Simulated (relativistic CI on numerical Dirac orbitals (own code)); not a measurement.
One change at a time: Rf¹⁰²⁺

Base calculation: Dirac-Coulomb-Breit CI, orbitals from a KLI potential per configuration, model QED, unscaled Slater integrals.

CI space: 1s2, 1s 2s, 1s 2p, 1s 3s, 1s 3p, 1s 3d, 1s 4s, 1s 4p, 1s 4d, 1s 4f, 1s 5s, 1s 5p, 1s 5d, 1s 5f, 1s 5g, 1s 6s, 1s 6p, 1s 6d, 2s2. Levels of other configurations are missing.

The lowest level and the first level of each name with at least 55 % of one term (blank where a level has no safe partner in the second run):

| Level | Base (eV) | Shift (eV) |
| --- | --- | --- |
| 1s2 1S_0 | 0 | 0 |
| 1s 2s 3S_1 | 128528 | -2 |
| 1s 2p 3P°_1 | 128651 | -2 |
| 1s 2p 3P°_0 | 128849 | -1 |
| 1s 2s 1S_0 | 128898 | -1 |
| 1s 2p 3P°_2 | 136788 | -2 |
| 1s 2p 1P°_1 | 136860 | -2 |
| 1s 3s 3S_1 | 154951 | -2 |
| 1s 3p 3P°_1 | 154978 | -2 |
| 1s 3p 3P°_0 | 155027 | -2 |
| 1s 3s 1S_0 | 155048 | -3 |
| 1s 3p 3P°_2 | 157406 | -2 |
| 1s 3d 3D_2 | 157411 | -2 |
| 1s 3d 3D_1 | 157423 | -2 |

At this charge energies of transitions that change n are usually good to better than 1 %, and those within a shell (Δn = 0) to a few per cent.

One thing was changed in a second run, which moved the levels as shown. Which?
A. QED terms removed
B. configuration mixing switched off
C. Breit term removed

B. Configuration mixing switched off. Without mixing, levels that were pushed by configurations of the same parity and J return to their single-configuration places.

LS names give the leading component of a level, which can be under half, so a name can repeat, a term be missing and a line seem to break the LS rules.

Time and hardware: two timed runs behind this needed 2.7 s of wall time each, on one thread (processor not recorded).
